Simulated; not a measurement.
Polarisability of the americium ion Am+, [Rn] 5f7 7s1, at imaginary frequency. Method: scalar-relativistic Kohn-Sham, LDA (Slater exchange, Perdew-Wang correlation), spin-unpolarised, spherical densities, finite nucleus; Fermi nuclear charge, rms radius 5.9048 fm; computed with a radial shooting solver on a logarithmic mesh with Libxc functionals. Response by self-consistent Sternheimer equations with the Hartree and adiabatic LDA kernel, the relativistic mass of each level held fixed and spin-orbit coupling left out.

| w (hartree) | alpha1(iw) (bohr^3) |
|---|---|
| 0.00266 | 58.17 |
| 0.0143 | 57.78 |
| 0.0360 | 55.72 |
| 0.0697 | 50.12 |
| 0.118 | 40.52 |
| 0.186 | 29.59 |
| 0.280 | 20.59 |
| 0.413 | 14.41 |
| 0.605 | 10.27 |
| 0.892 | 7.216 |
| 1.35 | 4.755 |
| 2.12 | 2.794 |
| 3.59 | 1.386 |
| 6.94 | 0.5189 |
| 17.5 | 0.1156 |

Static values: alpha1 = 58.18 bohr^3 (8.622 angstrom^3; uncoupled 120.0).

Cost: the run behind this needed 2.1 s (wall time) on one thread (processor not recorded).
